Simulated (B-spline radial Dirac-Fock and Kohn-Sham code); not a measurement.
## Scattering functions of Fr⁺

System: Fr⁺, [Xe] 4f14 5d10 6s2 6p6.

These are calculated numbers from a radial finite-basis atomic code; the model is Dirac-Fock orbitals of the configuration average with a finite nucleus. f₀ is the Fourier transform of the spherical electron density, S the Waller-Hartree incoherent function, and s = sin θ/λ.

| s (Å⁻¹) | f₀ | S |
| --- | --- | --- |
| 0 | 86.000 | 0.000 |
| 0.05 | 84.827 | 1.219 |
| 0.1 | 81.698 | 4.041 |
| 0.15 | 77.494 | 7.230 |
| 0.2 | 73.046 | 10.363 |
| 0.25 | 68.827 | 13.366 |
| 0.3 | 64.981 | 16.101 |
| 0.35 | 61.481 | 18.512 |
| 0.4 | 58.254 | 20.680 |
| 0.45 | 55.244 | 22.722 |
| 0.5 | 52.423 | 24.702 |
| 0.6 | 47.312 | 28.518 |
| 0.7 | 42.890 | 32.086 |
| 0.8 | 39.092 | 35.352 |
| 0.9 | 35.802 | 38.276 |
| 1 | 32.899 | 40.849 |
| 1.1 | 30.291 | 43.113 |
| 1.2 | 27.926 | 45.139 |
| 1.4 | 23.845 | 48.736 |
| 1.6 | 20.609 | 51.952 |
| 1.8 | 18.165 | 54.895 |
| 2 | 16.374 | 57.603 |
| 2.5 | 13.543 | 63.338 |
| 3 | 11.465 | 67.551 |
| 3.5 | 9.531 | 70.577 |
| 4 | 7.870 | 72.863 |
| 5 | 5.757 | 76.185 |
| 6 | 4.768 | 78.492 |

f₀ starts at the number of electrons, 86, and has fallen to half at s ≈ 0.70 Å⁻¹. The sum of ⟨r²⟩ over the electrons is 65.64 bohr².
